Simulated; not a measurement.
C3H10Ge can be A, `C[CH2][GeH2][CH3]`, or B, `[CH3][GeH]([CH3])[CH3]`.

Isolated molecules relaxed with PBE0-D4/def2-TZVP; ΔE leaves out vibrations. CBS: MP2 limit from def2 TZ/QZ plus the TZ coupled-cluster correction, frozen cores. DFT in def2-TZVPP. B3LYP here is the variant with VWN-RPA as its local correlation; programs differ in this. For Ge outer-core shells are correlated without core-valence functions, which leaves a few kJ/mol of doubt a bond. Scalar relativity is left out up to krypton. Each species was taken in one conformer, which may not be the lowest.

Problem. Which is lower in electronic energy at CCSD(T)/CBS, and by how much? (Best estimate.)

Solution. The program gave: B, by 9.8 kcal/mol.

Problem. Give E(B) − E(A) in kcal/mol with PBE0-D4, B2PLYP, PBE-D4, CCSD/def2-TZVPP, LDA (SPW92), B3LYP-D4, B3LYP. (Best estimate.)

Solution. The program gave: PBE0-D4 -9.5, B2PLYP -10.1, PBE-D4 -9.4, CCSD/def2-TZVPP -10.2, LDA (SPW92) -8.2, B3LYP-D4 -9.6, B3LYP -9.7. None reverses the order clearly.

Problem. Does the order hold for the free energy at 298.15 K (harmonic terms from PBE0-D4)? (Best estimate.)

Solution. Computed: Yes: G(B) − G(A) = -9.4 kcal/mol, for one conformer each.

Largest T1 diagnostic: 0.010.

At CCSD(T), def2-SVP lies +3.2 kcal/mol from the extrapolated value and def2-TZVPP −0.5 kcal/mol. Leaving LDA and LC-ωPBE aside and taking each functional with its dispersion term where it has one, the values, not all of them listed here, spread over 1.1 kcal/mol, from r2SCAN-D4 to revPBE-D4. LDA lies +1.2 kcal/mol from PBE without D4.

Wall-clock times of runs on species here (14 atoms): revPBE-D4/def2-TZVPP single point (2 runs), 1.8 to 1.9 s each; PBE0-D4/def2-TZVPP single point (2 runs), 2.4 to 2.6 s each; CCSD(T)/def2-SVP single point (2 runs), 4.6 to 7.5 s each; PBE0-D4/def2-TZVP vibrational analysis (2 runs), 2.5 min each. They ran on 4 threads of Intel Xeon Platinum 8488C (where recorded). Some hosts were shared with other jobs. The program was a development build.
